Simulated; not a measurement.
`C[SiH]1[SiH2]CS1`, charge 0, multiplicity 1.

(1) Give a relaxed structure at PBE0-D4/def2-TZVP. (Best estimate.)

Answers

(1) The program gave:
Z-matrix (Å, degrees):
```
C
Si 1 1.870
H 1 1.093 2 110.3
H 1 1.094 2 110.3 3 119.3
H 1 1.091 2 111.2 3 -120.2
Si 2 2.323 1 120.1 3 157.5
S 2 2.165 1 114.5 3 66.1
H 2 1.489 1 108.8 3 -59.7
C 6 1.899 2 84.7 1 -96.2
H 6 1.488 2 112.4 1 154.2
H 6 1.492 2 123.6 1 21.2
H 9 1.091 6 114.9 2 -135.6
H 9 1.091 6 113.8 2 98.2
```
This is one stationary point; other conformers may exist.

Wall-clock time of a run on this molecule: PBE0-D4/def2-TZVP vibrational analysis, 2.7 min. It ran on 4 threads of Intel Xeon 6975P-C. Shared host; development build.
